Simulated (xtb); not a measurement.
Harmonic IR lines of one isomer of C$_{2}$HNO, unscaled. Calculation: GFN2-xTB (xtb).

wavenumber (cm⁻¹): 197 (w), 231 (w), 579 (vw), 831 (vs), 1006 (w), 1211 (s), 1402 (s), 2044 (w), 3115 (m)

**Question.** Name which structure gives these lines.
(A) `N#C[C]O`
(B) `[C-]#[N+][C]O`

**Answer.** B, `[C-]#[N+][C]O`
